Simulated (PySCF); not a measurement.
Here is a job for PySCF.
```python
from pyscf import gto, scf

mol = gto.M(
    atom='''
N     1.630463   -0.224312    0.114394
C     0.619298    0.660884   -0.243297
C    -0.710973    0.127507   -0.603737
N    -1.357855   -0.491110    0.574582
H     1.278322   -1.148525    0.326971
H     2.279413    0.115822    0.811182
H     0.793049    1.710051   -0.098759
H    -1.319659    0.929996   -1.047017
H    -0.615816   -0.679339   -1.342071
H    -1.506663    0.213784    1.290843
H    -2.266849   -0.864176    0.318224
''',
    basis='aug-cc-pvdz',
    charge=0,
    spin=1,
    verbose=3,
)

mf = scf.UHF(mol)
mf = mf.density_fit(auxbasis='def2-universal-jkfit')
mf.kernel()
```

Problem. Estimate the nuclear repulsion energy that PySCF with DF-HF/aug-cc-pVDZ returns for this input.

Solution. 126.2622 Eh

Problem. Estimate the dipole moment that DF-HF/aug-cc-pVDZ returns for this input.

Solution. 1.46 D

Problem. Give the <S^2> at the level DF-HF/aug-cc-pVDZ.

Solution. 0.765

These values belong to the state on which the SCF converged, which isn't shown to be the lowest.
